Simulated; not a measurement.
System: CaCl, charge 1, multiplicity 1. SMILES: [Cl][Ca+]
Structure (B3LYP-D3(BJ)/def2-TZVP minimum search):
```xyz
2

Ca     0.0000     0.0000    -1.0710
Cl     0.0000     0.0000     1.2600
```
Charge +1, spin multiplicity 1.

Wanted: vertical triplet-singlet gap, E(triplet) - E(singlet), in eV. Terms: each state is the SCF solution reached for its charge and spin; open shells spin-unrestricted; no spin-orbit coupling; six Cartesian d functions in 6-31G* and its kin unless marked 5d; non-relativistic. Ab initio and DFT rows: single points at B3LYP-D3(BJ) geometries. The spin state of an ion or metal species was assumed, not searched. Levels can end on unlike triplets.

```
species            coefficient  E at HF/6-31G*, Eh  E at wB97M-V/def2-TZVPD, Eh
-----------------  -----------  ---------------------------  ------------------------------------
charge 1, triplet           +1                  -1135.92659                           -1137.40974
charge 1, singlet           -1                  -1136.07216                           -1137.59239
```

 1 Eh = 27.2114 eV.

Task: Compute it at each level from the table.

Result: 
- HF/6-31G*: the sum of coefficient times E is 0.14557 Eh, or 3.961 eV. Result: 3.96 eV.
- wB97M-V/def2-TZVPD: the sum of coefficient times E is 0.18265 Eh, or 4.970 eV. Result: 4.97 eV.
